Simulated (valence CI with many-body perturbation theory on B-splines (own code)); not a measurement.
## Run record, Lv XIII

Computed by configuration interaction combined with many-body perturbation theory (CI+MBPT): four valence electrons over a frozen Dirac-Fock core [Rn] 5f14, a basis of 6 s, 6 p, 5 d, 5 f, 1 g functions for each j, with the one-electron correlation potential Σ1 (screened to all orders), the two-electron term Σ2, the three-electron term Σ3, Breit, model QED; selected single and double excitations, second order for the rest, scaled by the run's own slope (own B-spline code, finite nucleus).

Command, and the settings that its task file holds:

```sh
python run_cv.py task.json out
```

```
atom Lv  Z=116  mass_number=293  rms_radius_fm=6.1226
core [Rn] 5f14
valence 6d4
avg = 1
basis = S
breit = 1
cap = 10000
capref = 1200
cscale = 1
de = 0.0
dress = 0
eps = 2e-08
extrap = 1
h = 0.27
hh = 1
l2 = 3
lcore = 6
maxit = 60
n2 = 5
natural = 1
nlev = 21
nno = [3, 3, 3, 3, 1]
nroot = 26
nsp = [3, 3, 2, 2, 0]
pt2 = 1
qed = 1
rmax = 1.93
rpa = 1
s1 = 1
s2 = 1
s3 = 1
screen = 1
tol = 2e-05
whole = 1
```

It took 77 s on 1 thread of Arm Neoverse N1, with other jobs on the host.

Log. The first blocks belong to the next ion, which gives the ionisation energy. Fields: 2J, parity (1 odd), roots, reference size, generating configurations, candidates as configurations/state functions, variational space P, stored matrix elements, Davidson steps; e2 is the range of second-order energies in hartree. The first line gives the box (bohr), its intervals, the orbitals and the steps of their self-consistent field. Window is the range of levels sought, series limit the energy at which the first omitted orbital would enter, core excitation an estimate of the first excitation out of the core, left out the lowest levels not solved, and shifts from estimates the range by which levels moved from their first estimate, all in cm⁻¹.

```
rmax 1.9 intervals 55 orbitals 40 references ['6d4', '6d3 7s'] scf 4 t 1.1
2J=3 par=0 roots 2 ref 37 generators 3 cand 790/1912 P 294/696 nnz 0 it 0
2J=3 par=0 roots 2 ref 37 generators 15 cand 2539/5779 P 490/1146 nnz 0 it 0
   second order: generators 21 cand 2535/5638 e2 -0.00000 -0.00000
reference levels 34, estimated 1, window 0 1/cm; series limit 29595, core excitation 511147
2J=0 par=0 roots 1 ref 5 generators 3 cand 1704/3277 P 316/495 nnz 0 it 0
2J=0 par=0 roots 1 ref 5 generators 6 cand 3504/6890 P 508/848 nnz 0 it 0
   second order: generators 14 cand 5652/11435 e2 -0.00001 -0.00001
left out: unestimated 63542, estimated none, shifts from estimates 0 to 0
operators 11.8
```

The Davidson iterations converged. The settings are bad on purpose, so the numbers may not be properties of the ion.

No measured levels were compared; by estimate terms of the open shell hold to 2 to 4 % of their energy, and close levels can change places. Only levels of the ground parity were solved; by the run's estimate the other parity begins above the list, which can be wrong where configurations are misplaced. The start configuration was taken from a lighter ion of the sequence.

```yaml
Valence_energy: -32.85398 hartree
Ionisation_energy: 191.8 eV
Reference_configurations_for_the_orbitals: 6d4, 6d3 7s
Radial_orbitals: 40
Box_radius: 1.93 bohr
Largest_variational_space: 848
Lowest_levels: (6d3/2^4) J=0 0.0000 eV
```

Levels are named by their leading jj configuration (3d3/2^4 stands for four electrons in 3d with j = 3/2), which in mixed levels can hold well under half, so a name can repeat and another be missing.
